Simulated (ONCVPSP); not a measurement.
## PBE ONCV dataset for At, fully relativistic all-electron reference.

- Element: astatine
- Generator: ONCVPSP 4.0.1
- Type: optimised norm-conserving Vanderbilt (ONCV)
- Functional: PBE
- Relativity: fully relativistic
- Frozen core: [Kr] 4d10 4f14 5s2
- Valence charge: 23
- Reference configuration: 5p6 5d10 6s2 6p3 (charge +2)
- Partial waves: 6s: rc 1.50 bohr, ncon 4, nbas 8, qcut 3.6 1/bohr, 2 projectors, debl 1.5 Ha; 5p+6p: rc 1.70 bohr, ncon 4, nbas 7, qcut 6.9 1/bohr, 2 projectors; 5d: rc 1.80 bohr, ncon 4, nbas 9, qcut 8.4 1/bohr, 1 projector
- Local potential: polynomial inside 1.45 bohr (lpopt 4, dvloc0 0 Ha)
- Core correction: none

Open shells are filled in proportion to 2j + 1.

Poles of the logarithmic derivatives, all-electron (AE) and pseudo (PS). s: poles at 4.3 (AE) and no energy (PS) Ha. p3/2: poles at -4.5, 4.3 (AE) and -4.5, 4.2 (PS) Ha. p1/2: poles at -5.7, 3.2 (AE) and -5.7, 3.1 (PS) Ha. d5/2: poles at -1.7 (AE) and -1.7 (PS) Ha. d3/2: poles at -1.9 (AE) and -1.9 (PS) Ha. Test radii: s 1.53, p3/2 1.72, p1/2 1.72, d5/2 1.83, d3/2 1.83 bohr.

* Cutoffs needed: 66 Ha and 82 Ha (the cutoffs (Ha) at which the residual kinetic energy of the hardest occupied pseudo-wave falls to 1 and 0.1 mHa per electron)
* Ghost test: ghosts flagged at negative energy: s at -206586.3 eV, s at -5.9 eV; GHOST(+) flagged for s at 542.4 eV; a true bound ghost makes a file unfit for plane-wave use
* Largest excitation error: +21 meV (all-electron minus pseudo) for 5p6 5d9 6s2 6p6, out of 4 test configurations

Run time: the ONCVPSP run behind this took 5.5 s on one thread (processor not recorded).
